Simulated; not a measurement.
The gradient vanishes at this geometry of H4HfO4, reached from a start meant as Hf(OH)4.

```xyz
9

Hf    -0.1107    -0.1615     0.3001
O      1.4739     0.3162    -1.0929
H      1.8194     1.2213    -1.1347
O      0.8079     0.0063     1.9962
H      1.1041     0.2197     2.8771
O     -0.5468     1.0509    -1.4375
H     -0.5547     0.6432    -2.3172
O     -1.6811    -1.2913     0.3811
H     -2.3120    -2.0048     0.4278
```
Charge 0, spin multiplicity 3.

Problem. A frequency calculation with B3LYP (VWN5)/def2-TZVP with def2 ECPs, unrestricted as run follows. What does it show?

Solution. Minimum. Vibrational wavenumbers (cm⁻¹): 60, 74, 109, 166, 170, 255 (the lowest ones). At this level the state lies 107.9 kcal/mol above the end found at multiplicity 1. At this point <S²> = 2.01. Spin–orbit coupling is left out, which matters for heavy atoms.
